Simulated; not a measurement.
Question: Species: Bk IV. Configuration: [Rn] 5f8. All-electron calculation, scalar-relativistic Kohn-Sham, r2SCAN, spin-polarised, spherical densities, finite nucleus; open shells are filled with parallel spins first (spin-orbit coupling, left out, can overturn this in heavy ions); meta-GGA in the generalised Kohn-Sham scheme; Fermi nuclear charge, rms radius 5.82 fm (estimated from 0.836 A^(1/3) + 0.57 fm). Program: a radial shooting solver on a logarithmic mesh with Libxc functionals. Some entries of the table are withheld. Estimate them.

orbital  occ.  eigenvalue (eV)  <r^2> (bohr^2)  r(max) (bohr)
1s down     1        -132230.6       0.0002247       0.007358
1s up       1        -132230.6       0.0002247       0.007358
2s down     1        -25300.50        0.003331        0.04442
2s up       1        -25300.49        0.003331        0.04442
2p up       3        -20617.02        0.003069        0.03857
2p down     3        -20617.01        0.003069        0.03857
3s up       1        -6533.453         0.02133         0.1261
3s down     1        -6532.346         0.02133         0.1261
3p up       3        -5245.428         0.02339         0.1302
3p down     3        -5244.258         0.02339         0.1302
3d up       5        -4213.191         0.01960         0.1069
3d down     5        -4212.300         0.01959         0.1069
4s up       1        -1745.237         0.09728         0.2802
4s down     1        -1744.733         0.09733         0.2802
4p up       3        -1324.004          0.1150         0.3018
4p down     3        -1323.696          0.1151         0.3018
4d up       5        -929.1134          0.1249         0.3045
4d down     5        -928.7175          0.1249         0.3045
4f up       7        -523.0789          0.1204         0.2623
4f down     7        -522.1823          0.1203         0.2625
5s up       1        -420.3032          0.4077         0.5762
5s down     1        -417.2462          0.4047         0.5747
5p up       3        -287.9360          0.5210         0.6422
5p down     3        -283.6734          0.5169         0.6399
5d up       5        -155.0256          0.7072         0.7180
5d down     5        -149.8761          0.7039         0.7152
6s up       1         -85.0572           1.920          1.208
6s down     1         -81.0530           1.987          1.217
6p up       3         -52.3540           2.889          1.445
6p down     3         -49.7391           3.016          1.463
5f up       7         -33.5557             (1)         0.8875
5f down     1         -28.6561             (2)         0.8885
6d up       0         -23.2153           6.088          1.964
7s up       0         -22.7890           10.23          2.797
6d down     0         -21.6984           6.457          1.999
7s down     0         -21.5652           10.83          2.851

Answer: 
(1) 5f up <r^2> (bohr^2): 1.570
(2) 5f down <r^2> (bohr^2): 1.701

Timing: the calculation behind this took 0.26 s on one thread (processor not recorded).
